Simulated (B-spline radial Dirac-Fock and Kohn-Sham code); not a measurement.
Neutral flerovium: differential elastic cross section for positrons at 534 eV

These are calculated numbers from a radial finite-basis atomic code; the model is relativistic (Dirac) partial waves in the static field of the Dirac-Fock atom, without polarisation or absorption potentials.

Input of the calculation (task.json; shells as n, l, electrons):

```json
{"items": [{
  "Z": 114,
  "q": 0,
  "cfg": [[1, 0, 2], [2, 0, 2], [2, 1, 6], [3, 0, 2], [3, 1, 6], [3, 2, 10], [4, 0, 2], [4, 1, 6], [4, 2, 10], [4, 3, 14], [5, 0, 2], [5, 1, 6], [5, 2, 10], [5, 3, 14], [6, 0, 2], [6, 1, 6], [6, 2, 10], [7, 0, 2], [7, 1, 2]],
  "A": 290,
  "rrms": 6.1036,
  "do": "elastic",
  "energies": [[534.0, 1]],
  "theta": [0, 0.5, 1, 2, 4, 8, 12, 16, 24, 32, 45, 60, 75, 90, 105, 120, 135, 150, 165, 180]
}]}
```

Launch: `python xray2_run.py task.json out`

```
θ (°)  dσ/dΩ (Å²/sr)
    0           49.8
  0.5           49.4
    1           48.4
    2           44.8
    4           33.6
    8           14.3
   12           5.75
   16           2.56
   24          0.828
   32          0.417
   45          0.183
   60         0.0911
   75         0.0541
   90         0.0361
  105         0.0264
  120         0.0208
  135         0.0174
  150         0.0154
  165         0.0144
  180         0.0140
```

The total elastic cross section is 4.11 Å², the first transport cross section 0.520 Å² and the second, weighted with (3/2) sin²θ, 0.918 Å². The mean deflection is ⟨1 − cos θ⟩ = 0.127, and 3.4 % of the collisions scatter beyond 90°.
